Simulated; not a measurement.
Total energies of Cu(PMe2H)H (C2H8CuP) from the program at PBE0-D4/def2-TZVP, gas phase (1 Eh = 27.2114 eV = 2625.5 kJ/mol). The reference geometry is relaxed at PBE-D4/def2-SVP.

```
                 state   geometry  energy (Eh)
      charge 0 singlet  reference  -2062.48273
      charge 1 doublet  reference  -2062.18904
free Cu atom (doublet)          –  -1640.24417
 free P atom (quartet)          –   -341.13505
 free C atom (triplet)          –    -37.80537
 free H atom (doublet)          –     -0.50104
```

Task: Work out the vertical ionisation energy to the doublet.

Result: E(charge 1 doublet) − E(charge 0 singlet) = -2062.18904 − (-2062.48273) = 0.29369 Eh = 7.99 eV. For comparison, −ε of the highest occupied level is 5.87 eV at this level, 2.12 eV less.

Task: What is the binding energy per atom against free atoms?

Result: Atoms: 1 × (-1640.24417) + 1 × (-341.13505) + 2 × (-37.80537) + 8 × (-0.50104) = -2060.99828 Eh. Binding: -2060.99828 − (-2062.48273) = 1.48445 Eh = 40.39 eV, or 3.37 eV for each of 12 atoms (no zero-point energy, no counterpoise term).

Of two timed runs behind this (PBE0-D4/def2-TZVP single point; inputs of 12 atoms), the shorter needed 3.2 s of wall time and the longer 7.5 s, on 4 threads of Arm Neoverse V1. Launch command: `dft run in.yaml --threads 4 --pin off --events-out ev --progress --plain --max-ram 3916MiB`. The hosts were shared, and the program was a development build.
